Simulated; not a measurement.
The numbers below are computed, except where a source is named.
All-electron atom: the berkelium ion Bk51+ in [Kr] 4d10 (the NIST ground configuration). Code: a radial shooting solver on a logarithmic mesh with Libxc functionals. Model: scalar-relativistic Kohn-Sham, PBE, spin-polarised, spherical densities, finite nucleus; Fermi nuclear charge, rms radius 5.82 fm (estimated from 0.836 A^(1/3) + 0.57 fm).

Normalised radial functions P(r) = r R(r), r in bohr:

r              4s       4d
0.002081   0.5449   0.0006
0.002688   0.6009   0.0012
0.003444   0.6427   0.0023
0.004449   0.6614   0.0044
0.005701   0.6412   0.0084
0.007364   0.5626   0.0161
0.009513   0.4063   0.0307
0.01219    0.1688   0.0567
0.01575   -0.1594   0.1045
0.02018   -0.5200   0.1836
0.02607   -0.8468   0.3164
0.03367   -0.9847   0.5173
0.04315   -0.7895   0.7793
0.05574   -0.1800   1.0831
0.072      0.6859   1.3151
0.09226    1.3347   1.2971
0.1192     1.2369   0.8340
0.1527     0.1838  -0.0883
0.1973    -1.3457  -1.2453
0.2548    -2.2542  -2.0265
0.3266    -1.9914  -1.9877
0.4218    -1.0562  -1.2774
0.5449    -0.3242  -0.5152
0.6983    -0.0555  -0.1249
0.902     -0.0040  -0.0144
1.156     -0.0001  -0.0007
1.493     0.0000  0.0000

4s: eigenvalue -3934.3 eV, 3 radial nodes at r = 0.0140, 0.0590, 0.158 bohr, <r> = 0.277 bohr, 90 % of the charge inside 0.393 bohr. 4d: eigenvalue -3077.8 eV, 1 radial node at r = 0.150 bohr, <r> = 0.295 bohr, 90 % of the charge inside 0.429 bohr.

Run time: the run behind this took 0.2 s (wall time) on one thread (processor not recorded).
